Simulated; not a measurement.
Co2(CO)8 bridged (Co2C8O8), 18 atoms. Hardware: 2 threads of AMD EPYC 7R13 on a shared host and a share (18 GiB) of an NVIDIA H100 80GB HBM3.

Correlated methods freeze 26 core orbitals; core or outer-core shells of Co are correlated, in sets that lack core-valence functions. Single mean-field runs in def2-TZVP are fitted with def2-universal-jkfit.

Question: How many basis functions does each of these runs have, and roughly what does it cost? CCSD(T)/def2-SVP, charge 0 singlet, energy, from earlier orbitals; PBE0-D4/def2-SVP, charge 0 singlet, energy, from earlier orbitals; r2SCAN-D4/def2-TZVP, charge 0 singlet, energy, from earlier orbitals; PBE-D4/def2-TZVP, charge 0 singlet, energy and forces, from earlier orbitals; PBE-D4/def2-SVP, charge 0 singlet, energy, from earlier orbitals; B97M-V/def2-TZVP, charge 0 singlet, energy, from earlier orbitals; MP2/def2-TZVP, charge 0 singlet, energy, from earlier orbitals; PBE0-D4/def2-TZVP, charge 0 singlet, energy, from earlier orbitals; r2SCAN-D4/def2-SVP, charge 0 singlet, relaxation, 5 steps.

Answer: Other jobs shared the machine, so times can vary by a factor of up to 3.

```csv
run,functions,fitting or Cholesky vectors,wall time,peak host memory (GiB)
"PBE-D4/def2-SVP, charge 0 singlet, energy, from earlier orbitals",286,3180,4.9 s,0.97
"PBE0-D4/def2-SVP, charge 0 singlet, energy, from earlier orbitals",286,2852,4.9 s,0.97
"PBE0-D4/def2-TZVP, charge 0 singlet, energy, from earlier orbitals",586,1744,6 s,1
"PBE-D4/def2-TZVP, charge 0 singlet, energy and forces, from earlier orbitals",586,1744,6 s,1
"r2SCAN-D4/def2-TZVP, charge 0 singlet, energy, from earlier orbitals",586,1744,6.5 s,1.1
"B97M-V/def2-TZVP, charge 0 singlet, energy, from earlier orbitals",586,1744,8.5 s,1.2
"r2SCAN-D4/def2-SVP, charge 0 singlet, relaxation, 5 steps",286,3180,12 s,0.99
"MP2/def2-TZVP, charge 0 singlet, energy, from earlier orbitals",586,4120,17 s,1.2
"CCSD(T)/def2-SVP, charge 0 singlet, energy, from earlier orbitals",286,2852,95 s,2.9
```
